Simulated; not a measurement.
Reactions of C$_{3}$H$_{10}$AlB, SMILES `CCC[BH][AlH2]`.

Computed with an electronic-structure code on PBE0-D4/def2-TZVP structures; ΔE is electronic, products minus reactants. CCSD(T)/CBS is the MP2 limit (def2-TZVPP, def2-QZVPP) plus CCSD(T) − MP2 in def2-TZVPP, frozen cores. This one scheme is used for every species. Functionals use def2-TZVPP. def2 core potentials past Kr. For Te outer-core shells are correlated without core-valence functions, which leaves a few kJ/mol of doubt a bond. One conformer a species, not always the lowest. Close contacts that the SMILES don't draw, and that count in the energies: Al···F 2.07 Å in `CC(F)[BH][AlH2]`; Cl···B 2.18 Å in `[AlH2][BH]CCl`.

```json
{"reaction": "`CCC[BH][AlH2]` + `CC(C)F` → `CC(F)[BH][AlH2]` + `CCCC`", "CCSD/CBS(def2) (kJ/mol)": "-3", "ωB97X-V (kJ/mol)": "-5", "CCSD(T)/CBS(def2) (kJ/mol)": "-5"}
{"reaction": "`CCC[BH][AlH2]` + `[NH2][Al]([NH2])[OH]` → `C[NH][Al]([NH2])[OH]` + `CC[BH][AlH2]`", "CCSD/CBS(def2) (kJ/mol)": "48", "ωB97X-V (kJ/mol)": "44", "CCSD(T)/CBS(def2) (kJ/mol)": "49"}
{"reaction": "`CCC[BH][AlH2]` + HCl → `[AlH2][BH]CCl` + ethane", "CCSD/CBS(def2) (kJ/mol)": "21", "ωB97X-V (kJ/mol)": "17", "CCSD(T)/CBS(def2) (kJ/mol)": "16"}
{"reaction": "`CCC[BH][AlH2]` + H₂ → `[BH2][AlH2]` + propane", "CCSD/CBS(def2) (kJ/mol)": "-25", "ωB97X-V (kJ/mol)": "-21", "CCSD(T)/CBS(def2) (kJ/mol)": "-18"}
{"reaction": "`CCC[BH][AlH2]` + silanol → `[AlH2][BH]O[SiH3]` + propane", "CCSD/CBS(def2) (kJ/mol)": "-130", "ωB97X-V (kJ/mol)": "-129", "CCSD(T)/CBS(def2) (kJ/mol)": "-129"}
{"reaction": "`CCC[BH][AlH2]` + `Sc1ccccc1` → `CCSc1ccccc1` + `C[BH][AlH2]`", "CCSD/CBS(def2) (kJ/mol)": "-3", "ωB97X-V (kJ/mol)": "-4", "CCSD(T)/CBS(def2) (kJ/mol)": "-5"}
{"reaction": "`CCC[BH][AlH2]` + CH₃SH → `CCCSC` + `[BH2][AlH2]`", "CCSD/CBS(def2) (kJ/mol)": "40", "ωB97X-V (kJ/mol)": "40", "CCSD(T)/CBS(def2) (kJ/mol)": "40"}
{"reaction": "`CCC[BH][AlH2]` + H₂Te → `CCC[TeH]` + `[BH2][AlH2]`", "CCSD/CBS(def2) (kJ/mol)": "32", "ωB97X-V (kJ/mol)": "42", "CCSD(T)/CBS(def2) (kJ/mol)": "32"}
{"reaction": "`CCC[BH][AlH2]` + `CCF` → `CC(F)[BH][AlH2]` + propane", "CCSD/CBS(def2) (kJ/mol)": "-21", "ωB97X-V (kJ/mol)": "-24", "CCSD(T)/CBS(def2) (kJ/mol)": "-23"}
{"reaction": "`CCC[BH][AlH2]` + `C[SiH2][SiH2]F` → `C[SiH2][SiH](C)F` + `CC[BH][AlH2]`", "CCSD/CBS(def2) (kJ/mol)": "-47", "ωB97X-V (kJ/mol)": "-47", "CCSD(T)/CBS(def2) (kJ/mol)": "-47"}
```

Largest T1 diagnostic: 0.013, for `[AlH2][BH]O[SiH3]`.

Wall times of runs on species here (2 to 19 atoms): PBE0-D4/def2-TZVPP single point (25 runs), 0.05 to 11 s each on 2 to 4 threads, plus one NVIDIA H100 GPU for 2 of the runs; CCSD(T)/def2-QZVPP single point (7 runs), 0.15 s to 4.8 min each on 2 to 4 threads, plus one NVIDIA H100 GPU for one of the runs; MP2/def2-QZVPP single point (18 runs), 3.5 to 47 s each on 2 to 4 threads, plus one NVIDIA H100 GPU for 3 of the runs; PBE0-D4/def2-TZVP vibrational analysis (22 runs), 0.15 s to 4.7 min each on 2 to 4 threads, plus one NVIDIA H100 GPU for one of the runs. They ran on various AMD EPYC, Arm Neoverse and Intel Xeon processors (where recorded). Some hosts and some GPUs were shared with other jobs. The program was a development build.
